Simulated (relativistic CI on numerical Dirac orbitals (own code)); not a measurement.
# Radial parameters of Lr⁴⁹⁺

Method of calculation: Dirac-Coulomb-Breit CI, KLI orbitals optimised for each configuration, model QED (radiative potential, 1s self-energy scaled to tabulated hydrogen-like ionisation energies), unscaled Slater integrals (own radial code, finite nucleus).

Slater integrals F^k, G^k are unscaled and averaged over j, outside the closed core [Ar] 3d10 4d10; ζ comes from projecting the Hamiltonian with its Breit term on Σ l·s of the shell.

- 4s2 4p6 4f8: F^2(4f,4f) = 402790, F^4(4f,4f) = 263860, F^6(4f,4f) = 193390, ζ(4f) = 59069 cm⁻¹; <r>(4f) = 0.2634, <r^2>(4f) = 0.07892 (bohr units).
- 4s2 4p6 4f7 5s: F^2(4f,4f) = 405170, F^4(4f,4f) = 265510, F^6(4f,4f) = 194640, ζ(4f) = 59875, G^3(4f,5s) = 55057 cm⁻¹; <r>(4f) = 0.2621, <r^2>(4f) = 0.07811, <r>(5s) = 0.4638, <r^2>(5s) = 0.2405 (bohr units).
- 4s2 4p5 4f9: ζ(4p) = 2.6155e+06, F^2(4f,4f) = 402290, F^4(4f,4f) = 263510, F^6(4f,4f) = 193130, F^2(4p,4f) = 364570, G^2(4p,4f) = 289830, G^4(4p,4f) = 212190, ζ(4f) = 58590 cm⁻¹; <r>(4p) = 0.2763, <r^2>(4p) = 0.08704, <r>(4f) = 0.2636, <r^2>(4f) = 0.07909 (bohr units).

Averages of the first 5 configurations, taken without configuration mixing, which lowers the lowest level and can move excited configurations by several eV; other configurations of the list can lie among them:

```
 Configuration  Parity  States  Average energy above the lowest level (eV)
   4s2 4p6 4f8    even    3003                                        79.4
4s2 4p6 4f7 5s     odd    6864                                       532.0
   4s2 4p5 4f9    even   12012                                      1067.3
    4s 4p6 4f9     odd    4004                                      1601.0
    4p6 4f9 5s     odd    4004                                      3581.2
```

Time and hardware: the run behind this needed 2.5 s (wall time) on one thread (processor not recorded).
